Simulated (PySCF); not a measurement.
Unknown compound

Molecular formula: C$_{5}$H$_{9}$OPSi. Simulated spectra:

$^{1}$H NMR (500 MHz, computed): δ 7.64 (m, 1H), 7.00 (m, 1H), 6.31 (m, 1H), 4.43 (m, 3H), 2.10 (s, 3H).

$^{13}$C{$^{1}$H} NMR (computed): δ 159.8, 159.7, 145.5, 135.5, 21.7.

[PySCF: σ from GIAO-PBE0/pcSseg-1; coordinates at the GFN2-xTB level; a single conformation; non-relativistic Hamiltonian; one averaged value for each set of equivalent atoms; no solvent]

References, each an isolated molecule treated in the same way: $^{1}$H and $^{13}$C vs TMS.

Problem. Which of these isomers gave the spectra?
A. C[P@]1(=O)C=CC=C1[SiH3]
B. CC1=C[P@@H](=O)C([SiH3])=C1
C. CP([SiH3])c1ccco1

Solution. B. 

- 5 carbon signals for 5 carbons: no two carbons are equivalent.
- Carbon types of the structure: 2 × C, 2 × CH, 1 × CH3, leaving 4 H on heteroatoms.
- δC 159.8, 135.5: alkene CH; as expected for a trigonal carbon in a double bond.
- δC 159.7, 145.5: fully substituted alkene carbon; an sp2 carbon of a C=C bond.
- δC 21.7: allylic methyl carbon; saturated and bonded to C and H only.
- δH 7.00, 6.31: hydrogen on an alkene CH; attached to an sp2 carbon and in the plane of the double bond.
- δH 2.10: hydrogen on an allylic methyl carbon; allylic position.

The others: C[P@]1(=O)C=CC=C1[SiH3] has carbons computed at 154.9, 146.0, 145.6, 144.8, 17.5, with a different DEPT pattern; CP([SiH3])c1ccco1 has carbons computed at 161.0, 150.4, 118.1, 118.0, 7.4, with a different DEPT pattern.

Splittings by $^{31}$P in the carbon and heteronuclear signals aren't shown, as no couplings were computed. Shifts are as computed. Against solution values, carbons near 30 ppm lie about +3 ppm off and those near 130 ppm about +5 ppm. Of 1211 compounds with measured shifts, 218 miss one by over three times the rms of a fit or turn the order of signals round; such compounds aren't used in these exercises. Multiplicities follow the n + 1 count of equivalent neighbours, as no J values were calculated; m marks all less simple cases, F and P coupling included.

Time and hardware: 3 timed runs behind this (PBE0/pcSseg-1 NMR shielding; inputs of 17 atoms) took 26 to 93 s of wall time each, on one thread of Arm Neoverse N1 or Arm Neoverse V2 (where recorded). Some hosts were shared with other jobs, which can slow a run.
